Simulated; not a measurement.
The numbers below are computed, except where a source is named.
All-electron atom: Ga2+ in [Ar] 3d9.75 4s1 4f0.25 (fractional occupations, a model configuration).

Code: a radial shooting solver on a logarithmic mesh with Libxc functionals. Model: Dirac Kohn-Sham, PBE, spin-unpolarised, spherical densities, point nucleus; open shells fill j = l - 1/2 first.

Energy parts (eV):
part                       energy
total                  -52863.489
kinetic                 53915.278
electron-nucleus      -126857.765
Hartree                 22117.174
exchange-correlation    -2038.175

Orbitals (lengths in bohr, moments of r in powers of bohr; r(max) is where P^2 peaks; r(90%) holds 90 % of the orbital's charge):
\begin{tabular}{lrrrrrr}
orbital & occ. & eigenvalue (eV) & <1/r> & r(max) & r(90%) & small-component weight \\ \hline
1s1/2 & 2 & -10252.14 & 31.30 & 0.03178 & 0.0868 & 1.25e-02 \\
2s1/2 & 2 & -1286.743 & 6.885 & 0.1825 & 0.337 & 2.41e-03 \\
2p1/2 & 2 & -1141.908 & 6.844 & 0.1445 & 0.308 & 2.40e-03 \\
2p3/2 & 4 & -1114.251 & 6.669 & 0.1474 & 0.313 & 2.36e-03 \\
3s1/2 & 2 & -172.7526 & 2.195 & 0.5644 & 0.975 & 5.46e-04 \\
3p1/2 & 2 & -125.9045 & 2.066 & 0.5611 & 1.03 & 4.96e-04 \\
3p3/2 & 4 & -122.2647 & 2.024 & 0.5694 & 1.05 & 4.84e-04 \\
3d3/2 & 4 & -43.7163 & 1.683 & 0.5301 & 1.34 & 3.56e-04 \\
3d5/2 & 5.75 & -43.2413 & 1.672 & 0.5330 & 1.34 & 3.52e-04 \\
4s1/2 & 1 & -28.1822 & 0.6449 & 1.748 & 3.00 & 7.19e-05 \\
4f5/2 & 0.25 & -5.0151 & 0.1644 & 6.314 & 9.98 & 5.78e-06 \\
4f7/2 & 0 & -5.0151 & 0.1644 & 6.314 & 9.98 & 5.78e-06 \\
\end{tabular}

The highest occupied level is 4f5/2 at -5.015 eV. The density falls to 0.001 e/bohr^3 at r = 3.29 bohr. Summed over all electrons, <r^2> = 30.27 bohr^2, which gives a Langevin (diamagnetic) susceptibility term of -24 x 10^-6 cm^3/mol.

Run time: the calculation behind this took 0.11 s on one thread (processor not recorded).
